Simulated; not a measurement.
The mean radii <r> (bohr) of the occupied orbitals of an atom or ion are listed with their occupations. All-electron calculation, scalar-relativistic Kohn-Sham, SCAN, spin-polarised, spherical densities, finite nucleus; meta-GGA in the generalised Kohn-Sham scheme; Fermi nuclear charge, rms radius of each element as measured or else 0.836 A^(1/3) + 0.57 fm. Program: a radial shooting solver on a logarithmic mesh with Libxc functionals.

orbital  occ.      <r>
1s up       1  0.01015
1s down     1  0.01015
2s up       1  0.04260
2s down     1  0.04260
2p up       3  0.04255
2p down     3  0.04255
3s up       1   0.1110
3s down     1   0.1110
3p up       3   0.1201
3p down     3   0.1201
3d up       5   0.1108
3d down     5   0.1108
4s up       1   0.2370
4s down     1   0.2370
4p up       3   0.2644
4p down     3   0.2644
4d up       5   0.2732
4d down     5   0.2732
4f up       7   0.2602
4f down     7   0.2602
5s up       1   0.4708
5s down     1   0.4708
5p up       3   0.5414
5p down     3   0.5414
5d up       5   0.6124
5d down     5   0.6123
6s up       1   0.9792
6s down     1   0.9787
5f up       7   0.7516
5f down     7   0.7506
6p up       3    1.235
6p down     3    1.235
7s up       1    2.659
6d up       5    1.943
6d down     4    1.923

Name the element and its charge. Open shells, if any, are filled with parallel spins first.

Answer. Z = 110, darmstadtium, charge 0: Ds in [Rn] 5f14 6d9 7s1. The 1s radius gives Z: for a bare nucleus <r> = (2 gamma + 1)/(2Z) with gamma = sqrt(1 - (Z/c)^2), 0.009967 bohr for Z = 110, and screening makes it slightly larger (0.01015 here). The occupations add up to 110, and the charge is Z minus that.

Time and hardware: the run behind this took 0.38 s on one thread (processor not recorded).
